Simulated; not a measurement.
Ra, 88 electrons, occupied as [Rn] 7s2 (the NIST ground configuration). Method: scalar-relativistic Kohn-Sham, PBE, spin-unpolarised, spherical densities, finite nucleus; Fermi nuclear charge, rms radius 5.7211 fm; computed with a radial shooting solver on a logarithmic mesh with Libxc functionals.

Unscreened Slater integrals over Kohn-Sham orbitals (eV). Empty in this configuration: 6d.

integral,value
"F0(7s,7s)",5.1784
"F0(7s,6p)",6.4058
"G1(7s,6p)",0.60144
"F0(7s,6s)",6.5448
"G0(7s,6s)",0.23821
"F0(7s,5d)",6.7644
"G2(7s,5d)",0.20996
"F0(7s,6d)",5.4068
"G2(7s,6d)",2.3763
"F0(6p,6p)",11.703
"F2(6p,6p)",6.3715
"F0(6p,6s)",12.861
"G1(6p,6s)",7.9860
"F0(6p,5d)",14.365
"F2(6p,5d)",4.6766
"G1(6p,5d)",1.4833
"G3(6p,5d)",1.3706
"F0(6p,6d)",7.3471
"F2(6p,6d)",2.8839
"G1(6p,6d)",2.7687
"G3(6p,6d)",1.7103
"F0(6s,6s)",14.611
"F0(6s,5d)",17.242
"G2(6s,5d)",3.1380
"F0(6s,6d)",7.5713
"G2(6s,6d)",1.1736
"F0(5d,5d)",24.592
"F2(5d,5d)",13.027
"F4(5d,5d)",8.8290
"F0(5d,6d)",7.8435
"F2(5d,6d)",1.2368
"F4(5d,6d)",0.46668
"G0(5d,6d)",0.20082
"G2(5d,6d)",0.25756
"G4(5d,6d)",0.21695
"F0(6d,6d)",5.7899
"F2(6d,6d)",2.8556
"F4(6d,6d)",1.8293

The calculation behind this needed 0.13 s (wall time) on one thread (processor not recorded).
